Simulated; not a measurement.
One geometry of In(NCMe)H3 (C2H6InN), several levels of theory.

```yaml
crystal:
  periodic: [false, false, false]
  atoms:
    - {symbol: In, position_ang: [0.000521, 0.005050, -2.691257]}
    - {symbol: N, position_ang: [-0.009236, 0.000206, -0.254404]}
    - {symbol: C, position_ang: [-0.004856, -0.001568, 0.911909]}
    - {symbol: C, position_ang: [0.000935, -0.004391, 2.363918]}
    - {symbol: H, position_ang: [-1.037335, -0.038935, 2.749527]}
    - {symbol: H, position_ang: [0.493228, 0.912274, 2.745088]}
    - {symbol: H, position_ang: [0.551744, -0.888800, 2.741217]}
    - {symbol: H, position_ang: [1.745531, 0.006692, -2.844170]}
    - {symbol: H, position_ang: [-0.871415, 1.515031, -2.857773]}
    - {symbol: H, position_ang: [-0.869118, -1.505548, -2.864054]}
basis:
  gaussian: {orbitals: def2-TZVP, initial_orbitals: start.molden}
hamiltonian: {xc: {name: wB97X-V}}
scf: {omitted_lower_state_checks: [starts]}
output: {orbitals: {seedname: orbitals}}
```

The file start.molden holds the orbitals of an earlier run on this structure, at another level or in another basis.

```sh
$ dft run in.yaml --threads 4 --pin off --events-out ev --progress --plain --max-ram 3916MiB
```

It prints (some lines left out):

```
Functional definition: wB97X-V
1231 factors; their error is unknown
321 factors; integrals over basis functions are off by at most 1.1e-5 eV
mean field evaluation 1: about -8834.1499 eV, gradient 7.8e0 eV
mean field evaluation 2: about -8834.2063 eV, gradient 9.7e-2 eV
mean field evaluation 4: about -8834.2383 eV, gradient 2.7e-4 eV
mean field -8834.23828443 eV, -324.6522688910 hartree, gradient 1.6e-5 eV, S^2 0.000000; 0 other end points of the search recorded, 0 dependent functions left out
reference -8834.23828118 eV, -324.6522687716 hartree; 23, 23 occupied and 156, 156 virtual orbitals, 1231 factors
Total energy: -8834.23828118 eV, -324.6522687716 hartree
Checks for a lower state left out: starts
```

Run time 6 s (4 threads of Arm Neoverse V1 on a shared host).

As the first input, with `hamiltonian: {xc: lda}` (abridged; 0.95 s):

```
Functional definition: SPW92
mean field -8794.18408520 eV, -323.1803042190 hartree, gradient 2.4e-5 eV, S^2 0.000000
Total energy: -8794.18414752 eV, -323.1803065092 hartree
Checks for a lower state left out: starts
```

The first input with `hamiltonian: {xc: {name: BLYP}, dispersion: d4}` (abridged; 1.8 s):

```
Functional definition: BLYP
mean field -8833.25830513 eV, -324.6162553158 hartree, gradient 7.1e-6 eV, S^2 0.000000
Total energy: -8833.60554804 eV, -324.6290162576 hartree
Checks for a lower state left out: starts
```

First input, but with `gaussian: {orbitals: STO-3G}`, `hamiltonian: {xc: hf}` (abridged; 0.3 s):

```
Functional definition: HF
mean field -158230.97260017 eV, -5814.8809902508 hartree, gradient 9.2e-6 eV, S^2 0.000000
Total energy: -158230.97260017 eV, -5814.8809902508 hartree
Checks for a lower state left out: starts
```

As the first input, with `gaussian: {orbitals: def2-SVP, initial_orbitals: start.molden}`, `hamiltonian: {xc: pbe, dispersion: d4}` (abridged; 0.8 s):

```
Functional definition: PBE
mean field -8826.72686957 eV, -324.3762294865 hartree, gradient 3.2e-5 eV, S^2 0.000000
Total energy: -8826.88629853 eV, -324.3820883927 hartree
Checks for a lower state left out: starts
```

The first input with `correlation: {method: mp2}` and without the key `hamiltonian` (abridged; 1.8 s):

```
Functional definition: HF
mean field -8786.64183998 eV, -322.9031318195 hartree, gradient 2.3e-6 eV, S^2 0.000000
7 core orbitals not correlated: weight in the atoms' cores, before any rotation towards them, 1.000 or more for the frozen orbitals, at most 0.000 for the correlated occupied ones
second order -21.99590089 eV of doubles, -0.00000000 eV of singles
Total energy: -8808.63774086 eV, -323.7114662676 hartree
Checks for a lower state left out: starts
```

As the first input, with `gaussian: {orbitals: def2-SVP, initial_orbitals: start.molden}`, `hamiltonian: {xc: pbe0, dispersion: d4}` (abridged; 1 s):

```
Functional definition: PBE0
mean field -8827.07360547 eV, -324.3889717958 hartree, gradient 3.3e-6 eV, S^2 0.000000
Total energy: -8827.20902211 eV, -324.3939482653 hartree
Checks for a lower state left out: starts
```

Geometry: PBE-D4/def2-SVP.

In the def2 sets In takes a core potential, while STO-3G treats all electrons; there is no spin–orbit coupling. Correlated methods freeze 7 core orbitals; core or outer-core shells of In are correlated, in sets that lack core-valence functions.
